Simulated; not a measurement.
Someone meant to run B3LYP/def2-SVP on C2H7S (SMILES C[SH+]C), charge +1, singlet, at a GFN2-xTB geometry.

Here is a job for the program.
Input:
```yaml
crystal:
  periodic: [false, false, false]
  atoms:
    - {symbol: C, position_ang: [-0.11110787, 1.39730467, -0.53138148]}
    - {symbol: S, position_ang: [0.19691423, 0.00535497, 0.59144365]}
    - {symbol: C, position_ang: [-0.09779125, -1.40608199, -0.51043303]}
    - {symbol: H, position_ang: [-0.14836913, 2.30887968, 0.05988448]}
    - {symbol: H, position_ang: [0.72614240, 1.46099414, -1.22229824]}
    - {symbol: H, position_ang: [-1.04014948, 1.26328669, -1.07668782]}
    - {symbol: H, position_ang: [-0.12643319, -2.30903220, 0.09439206]}
    - {symbol: H, position_ang: [-1.02802536, -1.28905959, -1.05761529]}
    - {symbol: H, position_ang: [0.74007530, -1.47213292, -1.20038030]}
    - {symbol: H, position_ang: [-1.02047342, 0.00404859, 1.19049374]}
basis:
  gaussian:
    orbitals: def2-SVP
hamiltonian:
  xc: b3lyp
total_charge: 1
scf: {max_iter: 200}
```

Output, abridged:

```
Error: invalid value for `basis.gaussian`: such a run doesn't read scf.max_iter; remove what it names
```

Problem. Find the mistake and give the fix.

Solution. A plane-wave key was typed in a Gaussian-basis run. The program stops before any SCF cycle: `Error: invalid value for 'basis.gaussian': such a run doesn't read scf.max_iter; remove what it names`. Mend: drop it.
```diff
 total_charge: 1
-scf: {max_iter: 200}
```
The mended run converges to -478.16778 Eh.
